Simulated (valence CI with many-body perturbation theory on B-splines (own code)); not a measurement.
## Forbidden lines of Fm²⁸⁺

Calculated by configuration interaction combined with many-body perturbation theory (CI+MBPT): four valence electrons over a frozen Dirac-Fock core [Xe] 4f14, radial functions for each j: 9 s, 9 p, 10 d, 8 f, 5 g, 3 h, 1 i, with the one-electron correlation potential Σ1, the two-electron term Σ2, the three-electron term Σ3, Breit, model QED; selected CI, second order for the rest (own B-spline code, finite nucleus).

The last digits are not significant, and no measured levels were compared; by estimate large intervals hold to a few tenths of a per cent, small ones and those within an open d or f shell to about a per cent. Only levels of the ground parity were solved; by the run's estimate the other parity begins above the list, which can be wrong where configurations are misplaced.

Lines 51 to 100 of 113 in falling wavelength, among levels below 714920 cm⁻¹, chosen from the decays that carry over 1 % of a level's rate. Wavelengths and rates use the calculated energies. Electric multipoles are in the length gauge, E1 and E2 with the static RPA response of the core. S is in atomic units (e²a₀⁴ for E2 and M2, e²a₀⁶ for E3), for M1 in squared Bohr magnetons. Weak lines are less certain than strong ones. Lines between different terms over intervals too small for the method are left out, as are lines whose strength nearly cancels. The highest levels of a list are the least certain.

Levels are named by their leading jj configuration (3d3/2^4 stands for four electrons in 3d with j = 3/2), which in mixed levels can hold well under half, so a name can repeat and another be missing. Letters in brackets count levels of one name in rising energy.

```tsv
λ vac (Å)	Upper	Lower	Type	A (s⁻¹)	S (a.u.)
655.3	(5d3/2^2 5d5/2^2) J=6	(5d3/2^3 5d5/2) J=4	E2	2.94e+01	4.12e-02
654.8	(5d3/2 5d5/2^3) J=4 [a]	(5d3/2^2 5d5/2^2) J=4 [a]	M1	8.88e+04	8.32e+00
653.4	(5d3/2 5d5/2^3) J=4 [b]	(5d3/2^2 5d5/2^2) J=4 [c]	M1	2.12e+04	1.97e+00
651.2	(5d3/2^2 5d5/2^2) J=2 [b]	(5d3/2^3 5d5/2) J=3	M1	3.21e+02	1.64e-02
642.7	(5d3/2^2 5d5/2^2) J=3 [b]	(5d3/2^3 5d5/2) J=2	M1	1.19e+03	8.20e-02
640.5	(5d5/2^4) J=2	(5d3/2 5d5/2^3) J=3 [b]	M1	1.32e+04	6.44e-01
638.8	(5d3/2 5d5/2^3) J=3 [b]	(5d3/2^2 5d5/2^2) J=2 [b]	M1	1.48e+04	9.99e-01
638.5	(5d3/2 5d5/2^3) J=2 [a]	(5d3/2^2 5d5/2^2) J=3 [b]	M1	3.35e+04	1.62e+00
638.2	(5d3/2 5d5/2^3) J=5	(5d3/2^2 5d5/2^2) J=5	M1	1.92e+04	2.03e+00
637.0	(5d5/2^4) J=4	(5d3/2 5d5/2^3) J=5	M1	2.22e+04	1.91e+00
632.7	(5d3/2 5d5/2^3) J=1 [b]	(5d3/2^2 5d5/2^2) J=2 [c]	M1	2.99e+04	8.42e-01
631.2	(5d3/2 5d5/2^3) J=3 [b]	(5d3/2^2 5d5/2^2) J=4 [b]	M1	1.11e+04	7.23e-01
627.8	(5d3/2 5d5/2^3) J=3 [c]	(5d3/2^2 5d5/2^2) J=2 [c]	M1	2.18e+04	1.40e+00
627.6	(5d3/2 5d5/2^3) J=6	(5d3/2^2 5d5/2^2) J=5	M1	3.25e+04	3.87e+00
627.0	(5d3/2^2 5d5/2^2) J=3 [b]	(5d3/2^3 5d5/2) J=4	M1	2.98e+04	1.91e+00
623.6	(5d3/2^2 5d5/2^2) J=2 [b]	(5d3/2^3 5d5/2) J=2	M1	1.50e+04	6.74e-01
621.8	(5d5/2^4) J=2	(5d3/2 5d5/2^3) J=2 [a]	M1	4.82e+04	2.15e+00
619.9	(5d3/2 5d5/2^3) J=3 [b]	(5d3/2^2 5d5/2^2) J=3 [b]	M1	3.25e+04	2.01e+00
619.0	(5d3/2 5d5/2^3) J=3 [a]	(5d3/2^2 5d5/2^2) J=2 [a]	M1	8.11e+04	4.99e+00
615.9	(5d3/2^2 5d5/2^2) J=4 [b]	(5d3/2^3 5d5/2) J=4	M1	3.26e+02	2.54e-02
610.3	(5d3/2^3 5d5/2) J=2	(5d3/2^4) J=0	E2	1.59e+02	6.02e-02
610.1	(5d3/2 5d5/2^3) J=2 [a]	(5d3/2^2 5d5/2^2) J=1	M1	1.33e+04	5.59e-01
594.5	(5d3/2 5d5/2^3) J=2 [b]	(5d3/2^2 5d5/2^2) J=2 [c]	M1	3.38e+04	1.32e+00
591.3	(5d3/2 5d5/2^3) J=5	(5d3/2^2 5d5/2^2) J=4 [a]	M1	1.17e+04	9.84e-01
582.8	(5d5/2^4) J=4	(5d3/2 5d5/2^3) J=3 [a]	M1	5.73e+04	3.78e+00
582.3	(5d3/2 5d5/2^3) J=1 [a]	(5d3/2^2 5d5/2^2) J=2 [a]	M1	7.13e+04	1.57e+00
580.5	(5d3/2 5d5/2^3) J=1 [a]	(5d3/2^2 5d5/2^2) J=0 [a]	M1	6.44e+04	1.40e+00
576.8	(5d5/2^4) J=4	(5d3/2 5d5/2^3) J=4 [a]	M1	9.09e+04	5.82e+00
558.4	(5d5/2^4) J=0	(5d3/2 5d5/2^3) J=1 [b]	M1	1.59e+05	1.02e+00
556.8	(5d3/2^2 5d5/2^2) J=2 [c]	(5d3/2^3 5d5/2) J=3	M1	5.45e+04	1.74e+00
555.2	(5d5/2^4) J=2	(5d3/2 5d5/2^3) J=1 [a]	M1	6.60e+04	2.09e+00
549.7	(5d3/2 5d5/2^3) J=2 [a]	(5d3/2^2 5d5/2^2) J=3 [a]	M1	2.99e+04	9.19e-01
544.9	(5d3/2 5d5/2^3) J=0	(5d3/2^2 5d5/2^2) J=1	M1	6.48e+04	3.88e-01
543.2	(5d3/2 5d5/2^3) J=1 [b]	(5d3/2^2 5d5/2^2) J=2 [b]	M1	2.24e+03	4.00e-02
536.4	(5d3/2^2 5d5/2^2) J=2 [c]	(5d3/2^3 5d5/2) J=2	M1	1.87e+04	5.35e-01
535.8	(5d3/2 5d5/2^3) J=3 [b]	(5d3/2^2 5d5/2^2) J=3 [a]	M1	9.10e+03	3.63e-01
534.1	(5d3/2 5d5/2^3) J=3 [c]	(5d3/2^2 5d5/2^2) J=4 [b]	M1	3.48e+03	1.38e-01
530.0	(5d3/2 5d5/2^3) J=3 [b]	(5d3/2^2 5d5/2^2) J=4 [a]	M1	1.03e+04	3.98e-01
529.2	(5d3/2^2 5d5/2^2) J=4 [c]	(5d3/2^3 5d5/2) J=3	M1	1.94e+04	9.57e-01
525.5	(5d5/2^4) J=2	(5d3/2 5d5/2^3) J=3 [a]	M1	4.79e+04	1.29e+00
521.8	(5d3/2^2 5d5/2^2) J=2 [b]	(5d3/2^3 5d5/2) J=1	M1	2.49e+03	6.57e-02
517.5	(5d3/2 5d5/2^3) J=4 [b]	(5d3/2^2 5d5/2^2) J=3 [b]	M1	2.25e+04	1.04e+00
514.8	(5d3/2 5d5/2^3) J=2 [b]	(5d3/2^2 5d5/2^2) J=2 [b]	M1	2.14e+03	5.42e-02
510.9	(5d3/2 5d5/2^3) J=3 [b]	(5d3/2^2 5d5/2^2) J=2 [a]	M1	2.01e+03	6.97e-02
509.8	(5d3/2 5d5/2^3) J=1 [b]	(5d3/2^2 5d5/2^2) J=1	M1	1.56e+04	2.30e-01
502.5	(5d3/2 5d5/2^3) J=2 [b]	(5d3/2^2 5d5/2^2) J=3 [b]	M1	6.60e+03	1.55e-01
484.7	(5d3/2 5d5/2^3) J=2 [b]	(5d3/2^2 5d5/2^2) J=1	M1	1.47e+04	3.10e-01
480.3	(5d3/2 5d5/2^3) J=4 [b]	(5d3/2^2 5d5/2^2) J=5	M1	2.77e+04	1.03e+00
467.9	(5d3/2^2 5d5/2^2) J=2 [d]	(5d3/2^3 5d5/2) J=3	M1	9.97e+02	1.89e-02
467.9	(5d3/2^2 5d5/2^2) J=2 [d]	(5d3/2^3 5d5/2) J=3	E2	4.37e+02	4.38e-02
```

Time and hardware: the run behind this took 2.5 min (wall time) on one thread of Arm Neoverse V2. The host was shared with other jobs.
